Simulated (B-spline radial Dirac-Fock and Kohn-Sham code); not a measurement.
**Levels of muonic ²²³Fr**

Nucleus: ²²³Fr, uniformly charged sphere, rms radius 5.6951 fm (measured, Angeli and Marinova 2013).

Method: the Dirac equation of a negative muon with reduced mass in the field of a spherical finite nucleus, with the Uehling potential to all orders; nuclear polarisation, deformation, hyperfine structure, self-energy, higher-order vacuum polarisation, relativistic recoil and electron screening are left out. Computed with an atomic code on a B-spline grid.

```tsv
level	binding (keV)	point nucleus, no QED (keV)	vacuum polarisation (keV)	⟨r⟩ (fm)
1s1/2	11310	24010	70.100	8.1
2s1/2	3940	6184	21.066	23.5
2p1/2	5370	6184	36.184	14.7
2p3/2	5166	5462	33.507	15.4
3s1/2	1950	2664	8.355	47.8
3p1/2	2393	2664	12.181	36.3
3p3/2	2342	2449	11.640	37.1
3d3/2	2454	2449	12.372	29.3
3d5/2	2401	2392	11.534	30.3
```

Question: By how much does the finite nuclear size lower the 1s binding energy?

Answer: By 12770 keV, 53.17 % of the point-nucleus value (point value plus vacuum polarisation less the binding energy). The 1s orbit has ⟨r⟩ = 8.1 fm.
